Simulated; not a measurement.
Consider the redistribution: `C=C(F)BC` + `O[SiH2][SiH](O)S` → `CB[SiH](O)S` + `C=C(F)[SiH2]O`.

Computed with an electronic-structure code on PBE0-D4/def2-TZVP structures; ΔE is electronic, products minus reactants. CCSD(T)/CBS is the MP2 limit (def2-TZVPP, def2-QZVPP) plus CCSD(T) − MP2 in def2-TZVPP, frozen cores. Functionals use def2-TZVPP. B3LYP here is the variant with VWN-RPA as its local correlation; programs differ in this. One conformer a species, not always the lowest. Close contacts that the SMILES don't draw, and that count in the energies: S···B 2.13 Å in `CB[SiH](O)S`.

`C=C(F)BC`:

Cartesian coordinates in Å:
```
C -1.530 -0.419 0.799
C -0.227 -0.585 1.018
F 0.138 -1.252 2.138
B 0.925 -0.087 0.110
C 0.701 0.688 -1.219
H -1.858 0.108 -0.086
H -2.279 -0.797 1.485
H 2.043 -0.323 0.469
H 1.239 1.642 -1.176
H 1.182 0.138 -2.037
H -0.334 0.886 -1.500
```

`O[SiH2][SiH](O)S`:

Z-matrix (Å, degrees):
```
Si
Si 1 2.344
O 1 1.655 2 107.1
H 1 1.492 2 110.6 3 -122.1
H 1 1.483 2 112.0 3 116.3
S 2 2.140 1 112.2 3 -72.8
O 2 1.656 1 101.7 3 47.7
H 2 1.489 1 117.0 3 169.8
H 3 0.960 1 115.7 2 -49.4
H 6 1.345 2 94.8 1 43.8
H 7 0.960 2 117.4 1 -170.0
```

`CB[SiH](O)S`:

Cartesian coordinates in Å:
```
C 0.458 -1.279 -1.043
B -0.636 -0.515 -0.182
Si -0.120 0.706 1.246
O 1.411 1.110 1.676
S -0.690 1.527 -0.800
H 0.633 -2.265 -0.598
H 1.431 -0.780 -1.099
H 0.121 -1.447 -2.070
H -1.774 -0.895 -0.164
H -1.002 1.407 2.206
H 2.116 0.602 1.269
H -1.949 1.829 -0.441
```

`C=C(F)[SiH2]O`:

```xyz
10

C    -0.016    0.886   -1.426
C     0.106    0.920   -0.109
F     0.176    2.117    0.522
Si    0.192   -0.556    1.048
O    -0.089   -1.942    0.210
H    -0.056   -0.072   -1.926
H    -0.064    1.791   -2.022
H     1.550   -0.675    1.623
H    -0.806   -0.339    2.129
H    -0.992   -2.130   -0.050
```

(1) Is it downhill or uphill in electronic energy at CCSD(T)/CBS, and by how much? (Estimate.)

(2) What do these levels give: PBE0-D4, B3LYP-D4, ωB97X-V, ωB97M-V, B2PLYP, r2SCAN, B3LYP, HF/def2-TZVPP, MP2/def2-TZVPP, SCS-MP2/def2-TZVPP, CCSD/def2-TZVPP, CCSD(T)/def2-TZVPP? (Estimate.)

Largest T1 diagnostic among the species: 0.012.

Answers

(1) Computed: Uphill: ΔE = +0.50 eV.

(2) The calculation gave: PBE0-D4 0.44, B3LYP-D4 0.57, ωB97X-V 0.54, ωB97M-V 0.46, B2PLYP 0.54, r2SCAN 0.43, B3LYP 0.60, HF/def2-TZVPP 0.98, MP2/def2-TZVPP 0.39, SCS-MP2/def2-TZVPP 0.49, CCSD/def2-TZVPP 0.55, CCSD(T)/def2-TZVPP 0.48 eV.

The D4 term adds −0.03 eV with B3LYP and −0.01 eV with PBE0; it sums over pairs of atoms, weighted by their polarisabilities, and B3LYP, whose exchange is more repulsive, gets the larger term. In def2-TZVPP, CCSD(T) changes the Hartree–Fock value by −0.50 eV (the triples alone add −0.08 eV) and MP2 changes it by −0.59 eV. From PBE to PBE0 (25 % exact exchange), in def2-TZVPP and without D4, ΔE moves by +0.07 eV.

Wall-clock times of runs on species here (10 to 12 atoms): B97M-V/def2-TZVPP single point, 3 s; B3LYP-D4/def2-TZVPP single point (4 runs), 1.9 to 6.5 s each; wB97X-V/def2-TZVPP single point (4 runs), 2.9 to 10 s each; MP2/def2-QZVPP single point (4 runs), 11 to 30 s each; PBE0-D4/def2-TZVP relaxation (4 runs), 9 s to 1.7 min each; CCSD(T)/def2-TZVPP single point (4 runs), 29 s to 3.7 min each. They ran on 4 threads of Arm Neoverse V1 or Intel Xeon 6975P-C. The hosts were shared with other jobs. The program was a development build.
